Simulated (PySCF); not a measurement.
Intended: C3H9SiTe (SMILES C[Si](C)(C)[Te]), doublet, at a GFN2-xTB geometry (all electrons, no relativity), CASSCF(5,4)/STO-3G (PySCF).

Here is a job for PySCF.
```python
from pyscf import gto, scf, mcscf
import numpy

mol = gto.Mole()
mol.atom = '''
    C    -0.85604793    1.44162733   -1.94837052
    Si   -0.39534557   -0.20518386   -1.10899436
    C     0.96141008   -1.06585086   -2.13234793
    C    -1.93504475   -1.32537948   -1.05177286
    Te    0.43067789    0.22352129    1.20810601
    H    -1.21864846    1.28063780   -2.95897817
    H    -1.63462397    1.95763322   -1.39497918
    H     0.00203330    2.10428125   -2.00556390
    H     1.85406422   -0.45089587   -2.19304105
    H     1.24437130   -2.01440785   -1.68641375
    H     0.62502192   -1.26300460   -3.14560900
    H    -2.31320715   -1.52627629   -2.04944929
    H    -1.70718183   -2.27887340   -0.58528325
    H    -2.73414619   -0.86200945   -0.48132584
'''
mol.basis = 'sto-3g'
mol.spin = 1
mol.verbose = 4
mol.build()

mf = scf.ROHF(mol)
mf.kernel()
mc = mcscf.CASSCF(mf, 4, 5)
mc.fix_spin_(ss=0.75)
mc.max_cycle_macro = 1
mc.kernel()
occ = numpy.linalg.eigvalsh(mc.fcisolver.make_rdm1(mc.ci, mc.ncas, mc.nelecas))[::-1]
ss = mc.fcisolver.spin_square(mc.ci, mc.ncas, mc.nelecas)[0]
print('natural occupations', occ.round(4), ' <S^2>', round(ss, 4))
```

Output, abridged:

```
******** <class 'pyscf.mcscf.mc1step.CASSCF'> ********
CAS (3e+2e, 4o), ncore = 44, nvir = 12
max_cycle_macro = 1
max_cycle_micro = 4
conv_tol = 1e-07
conv_tol_grad = None
orbital rotation max_stepsize = 0.02
orbital rotation threshold for CI restart = 0.01
augmented hessian ah_max_cycle = 30
augmented hessian ah_conv_tol = 1e-12
augmented hessian ah_linear dependence = 1e-14
augmented hessian ah_level shift = 1e-08
augmented hessian ah_start_tol = 2.5
augmented hessian ah_start_cycle = 3
augmented hessian ah_grad_trust_region = 3
kf_trust_region = 3
kf_interval = 4
ci_response_space = 4
ci_grad_trust_region = 3
with_dep4 0
natorb = False
canonicalization = True
sorting_mo_energy = False
ao2mo_level = 2
internal_rotation = False
******** <class 'pyscf.fci.addons.SpinPenaltyFCISolver'> ********
max. cycles = 50
conv_tol = 1e-08
davidson only = True
linear dependence = 1e-12
level shift = 0.001
max iter space = 12
nroots = 1
pspace_size = 400
spin = None
CASCI E = -6950.29145601084  S^2 = 0.7500000
Set conv_tol_grad to 0.000316228
macro iter   1 ( 21 JK    4 micro), CASSCF E = -6950.29536451899  dE = -3.90850815e-03  S^2 = 0.7500000
               |grad[o]|=0.0116  |grad[c]|=0.0187  |ddm|=0.0103  |maxRot[o]|=0.314
1-step CASSCF not converged,   1 macro ( 21 JK   4 micro) steps
CASSCF canonicalization
Density matrix diagonal elements [1.976848   1.99929249 1.00000001 0.0238595 ]
CASSCF energy = -6950.29536451899
CASCI E = -6950.29536451899  E(CI) = -4.60082628891996  S^2 = 0.7500000
natural occupations [1.9993 1.9771 1.     0.0236]  <S^2> 0.75
```

Question: Find the mistake and give the fix.

Answer: max_cycle_macro is too small. The run doesn't converge: `1-step CASSCF not converged,   1 macro ( 21 JK   4 micro) steps`. Mend: leave the default.
```diff
 mc.fix_spin_(ss=0.75)
-mc.max_cycle_macro = 1
 mc.kernel()
```
The mended run converges to -6950.29679 Eh.
